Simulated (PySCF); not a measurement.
C4H12N, charge +1, singlet, geometry from GFN2-xTB. Base run: CCSD/STO-3G in PySCF.

PySCF was given this input:
```python
from pyscf import gto, scf, cc

mol = gto.Mole()
mol.atom = '''
    C    -0.18458393   -0.87652661   -1.25753538
    C    -0.06527382    0.02123699   -0.03737888
    C     0.10309222    1.48220368   -0.41977327
    C    -1.21479220   -0.18392805    0.93499505
    N     1.21175302   -0.39424669    0.69390721
    H    -1.08094681   -0.61995888   -1.81396042
    H    -0.26387560   -1.92372299   -0.97542429
    H     0.66262338   -0.75239921   -1.92785339
    H     0.22831410    2.11186611    0.45791619
    H    -0.78249993    1.82708334   -0.94483212
    H     0.95257102    1.62495553   -1.08347635
    H    -2.14972653    0.09857088    0.46065934
    H    -1.30221835   -1.22565570    1.23441828
    H    -1.09997629    0.43257866    1.82338172
    H     1.15273348   -1.38009971    0.97759675
    H     2.02659192   -0.27532658    0.07928145
    H     1.34348483    0.18391938    1.53309727
'''
mol.basis = 'sto-3g'
mol.charge = 1
mol.verbose = 4
mol.build()

mf = scf.RHF(mol)
mf.kernel()

mycc = cc.CCSD(mf)
mycc.kernel()
print('E(CCSD) = %.10f' % mycc.e_tot)
```

The base run was repeated with changes; each row names its change, and settings that it needs were set with it.

| change | ΔE vs base (kcal/mol) | MP2 correlation (Eh) | CC correlation without the perturbative part (Eh) | basis functions |
|---|---|---|---|---|
| base | 0.000 | -0.26774 | -0.35027 | 37 |
| cc.diis_space = 10 | 0.000 | -0.26774 | -0.35027 | 37 |
| frozen = 4 | 1.04 | -0.26586 | -0.34860 | 37 |
| cc.diis_space = 3 | 0.000 | -0.26774 | -0.35027 | 37 |
| method = mp2 | ___ | -0.26774 | - | 37 |
| cc.iterative_damping = 0.8 | 0.000 | -0.26774 | -0.35027 | 37 |
| cc.level_shift = 0.2 | 0.000 | -0.26774 | -0.35027 | 37 |
| frozen = 5 | 1.25 | -0.26549 | -0.34827 | 37 |
| method = ccsd(t) | ___ | -0.26774 | -0.35027 | 37 |
| cart = on | 0.000 | -0.26774 | -0.35027 | 37 |

Some entries are withheld; supply them.


- method = mp2, ΔE vs base (kcal/mol): 51.79
- method = ccsd(t), ΔE vs base (kcal/mol): -1.47
